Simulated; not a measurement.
C₂H₆SZn, SMILES `C[S][Zn][CH3]`, relaxed with RKS PBE0-D4/def2-TZVP from a PBE-D4/def2-SVP geometry. The force threshold is 0.005 eV/Å; the program also tests the step.

Charge 0, multiplicity 1.

Start:

```xyz
10

C     0.181   -1.039   -2.121
S     1.174   -1.505   -0.638
Zn    0.372   -0.071    0.815
C    -0.318    1.186    2.122
H    -0.906   -1.190   -1.967
H     0.364    0.006   -2.442
H     0.504   -1.707   -2.943
H     0.165    1.026    3.108
H    -0.124    2.232    1.812
H    -1.413    1.063    2.255
```

```
step  energy (eV)  largest force (eV/Å)  largest move (Å)
   1  -61415.9407                 0.531             0.000
   2  -61415.9764                 0.166             0.033
   3  -61415.9803                 0.048             0.013
   4  -61415.9804                 0.028             0.006
   5  -61415.9805                 0.009             0.008
   6  -61415.9805                 0.003             0.004
```

End:

```xyz
10

C     0.180   -1.044   -2.138
S     1.136   -1.466   -0.642
Zn    0.357   -0.054    0.817
C    -0.317    1.190    2.137
H    -0.889   -1.198   -1.993
H     0.364   -0.020   -2.461
H     0.520   -1.718   -2.924
H     0.167    1.022    3.101
H    -0.123    2.221    1.832
H    -1.394    1.067    2.270
```

It took 22 s on 4 threads of a server CPU on a shared host, with 0.5 GiB of host memory at the peak.

Hardware used for the timed runs behind this: 4 threads of Arm Neoverse V2 (where recorded). Some machines were shared with other jobs. The program was a development build.
